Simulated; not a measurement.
`CCB(S)Cl` + `BNC` → `BN(C)CC` + `SBCl`  (substitution at a C–B bond)

Gas-phase electronic energies from the program, PBE0-D4/def2-TZVP geometries. CCSD(T)/CBS is the MP2 limit (def2-TZVPP, def2-QZVPP) plus CCSD(T) − MP2 in def2-TZVPP, frozen cores. This one scheme is used for every species. Functionals use def2-TZVPP. HSE06 is defined as in plane-wave codes. One conformer a species, not always the lowest.

```tsv
level	ΔE (kJ/mol)	difference from CCSD(T)/CBS
LDA (SPW92)	56.3	-5.3
revPBE-D4	60.7	-0.9
BLYP-D4	60.7	-0.9
r2SCAN-D4	64.2	2.6
r2SCAN0-D4	65.2	3.6
ωB97X-V	61.4	-0.2
PBE-QIDH	63.8	2.2
PBE	63.0	1.4
r2SCAN	64.4	2.8
HSE06	64.5	2.9
CAM-B3LYP	61.3	-0.3
CCSD(T)/def2-SVP	55.1	-6.5
SCS-MP2/def2-TZVPP	59.7	-1.9
MP2/def2-QZVPP	63.4	1.8
HF/CBS(def2)	63.5	1.9
MP2/CBS(def2)	64.5	2.9
CCSD(T)/CBS	61.6	0
```

Largest T1 diagnostic among the species: 0.013.

At CCSD(T), def2-SVP lies −6.5 kJ/mol from the extrapolated value and def2-TZVPP −2.3 kJ/mol. Leaving LDA and LC-ωPBE aside and taking each functional with its dispersion term where it has one, the values, not all of them listed here, spread over 6.7 kJ/mol, from BLYP-D4 to B97M-V. LDA lies −6.7 kJ/mol from PBE without D4.

CCSD(T)/CBS has its own doubt, a few kJ/mol and more with outer-core shells, so smaller differences from it don't rank the levels.

Wall times of runs on species here (5 to 15 atoms): revPBE-D4/def2-TZVPP single point (4 runs), 0.75 to 7.5 s each on 2 to 4 threads; CCSD(T)/def2-QZVPP single point, 5.5 min on 2 threads. They ran on various Arm Neoverse and Intel Xeon processors (where recorded). Some hosts were shared, and the program was a development build.
